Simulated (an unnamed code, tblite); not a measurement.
Forces on B(NHMe2)H3 (C2H10BN) at its PBE0-D4/def2-SVP geometry. Charge 0, multiplicity 1.

The xTB rows come from tblite.

GFN1-xTB (tblite), largest force 0.69 eV/Å:

```xyz
14
positions Å, forces eV/Å
B    -0.693   -1.084   -0.801   -0.343   -0.258   -0.544
N     0.105   -0.196    0.309    0.120   -0.293    0.390
C    -0.735    0.874    0.858   -0.208    0.388   -0.017
C     1.377    0.314   -0.212    0.247    0.268   -0.247
H     0.313   -0.852    1.064    0.003    0.137   -0.065
H    -1.646    0.432    1.277    0.275    0.035   -0.054
H    -1.024    1.542    0.036    0.103   -0.121    0.207
H    -0.200    1.449    1.631   -0.127   -0.212   -0.210
H     1.928    0.881    0.555   -0.182   -0.197   -0.184
H     1.981   -0.530   -0.566   -0.166    0.152    0.171
H     1.162    0.965   -1.070    0.058   -0.110    0.229
H    -1.696   -1.503   -0.233    0.405    0.182   -0.176
H     0.078   -1.980   -1.127   -0.265    0.363    0.161
H    -0.949   -0.313   -1.721    0.081   -0.333    0.340
```

GFN2-xTB (tblite), largest force 0.69 eV/Å:

```
B -0.221 -0.165 -0.351
N 0.179 0.134 0.282
C 0.041 -0.027 -0.157
C -0.151 0.024 -0.059
H -0.061 0.073 -0.158
H 0.277 0.159 -0.099
H 0.082 -0.168 0.259
H -0.163 -0.128 -0.176
H -0.103 -0.143 -0.207
H -0.152 0.272 0.120
H 0.090 -0.171 0.254
H 0.533 0.183 -0.339
H -0.454 0.448 0.157
H 0.105 -0.491 0.473
```

r2SCAN-D4/def2-TZVP (unnamed code), largest force 0.59 eV/Å:

```
B -0.165 -0.165 -0.239
N -0.074 -0.454 0.093
C -0.337 0.444 0.185
C 0.489 0.225 -0.234
H -0.001 0.106 -0.058
H 0.245 0.090 -0.105
H 0.102 -0.178 0.181
H -0.105 -0.143 -0.185
H -0.146 -0.132 -0.165
H -0.168 0.199 0.106
H 0.015 -0.156 0.224
H 0.228 0.106 -0.110
H -0.157 0.210 0.083
H 0.072 -0.149 0.224
```

Wall times with 14 atoms in the input: r2SCAN-D4/def2-TZVP single point in the unnamed code, 3.2 s on 4 threads, on Arm Neoverse V1. Each time covers all that its run computed. The hosts were shared, so the times are rough. The unnamed code was a development build.
